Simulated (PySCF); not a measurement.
A computed series [MOF]−

Computed with PySCF 2.14.0, PBE0, def2-SVP on the ligands, density fitting, scalar-relativistic core potentials, no spin-orbit coupling, vacuum. Each member is relaxed from one template within its symmetry. Distances are means of the shortest metal–ligand contacts, charges and spins Mulliken's. lcecp potentials hold a fixed number of 4f electrons in the core, out of states, spins and gaps.

| metal | basis on the metal | point group | M–O (Å) | M–F (Å) | charge on M (e) | strongest infrared band, degenerate modes summed (cm⁻¹) | unstable modes (below −25 cm⁻¹) |
| --- | --- | --- | --- | --- | --- | --- | --- |
| La | lcecp-0-SVP with ECP47 | Cs | 2.071 | 2.321 | 0.27 | 596 | 0 |
| Nd | lcecp-0-SVP with ECP50 | Cs | 2.042 | 2.276 | 0.25 | 596 | 0 |
| Dy | lcecp-0-SVP with ECP56 | Cs | 2.036 | 2.203 | 0.26 | 407 | 0 |
| Yb | lcecp-0-SVP with ECP60 | Cs | 2.050 | 2.173 | 0.28 | 417 | 0 |
| Hg | def2-SVP with ECP60 | C∞v | 1.877 | 2.022 | 0.27 | 727 | 0 |
| Ra | CRENBL with ECP78 | Cs | 2.217 | 2.394 | 0.39 | 373 | 0 |

**Question.** A further member has point group Cs, M–O (Å) 2.037, M–F (Å) 2.237, charge on M (e) 0.25, strongest infrared band, degenerate modes summed (cm⁻¹) 401, unstable modes (below −25 cm⁻¹) 0. Which metal is it?

**Answer.** Eu, lcecp-0-SVP with ECP53. Other answers can fit too; this one was computed.

One start shape was tried for each, so a minimum needn't be the lowest isomer. Oxidation states forced by the potential, rare, strongly oxidising or of another configuration in reality: [LaOF]−, [NdOF]−, [DyOF]−. Small gap, closed shell not tested for a spin-broken solution: [EuOF]−, [DyOF]−, [RaOF]−.

Timing: 21 timed runs behind this (inputs of 3 atoms) took 2.3 to 24 s of wall time each (median 8.3 s), on 2 threads of various Arm Neoverse processors. The hosts were shared with other jobs, which can slow a run.
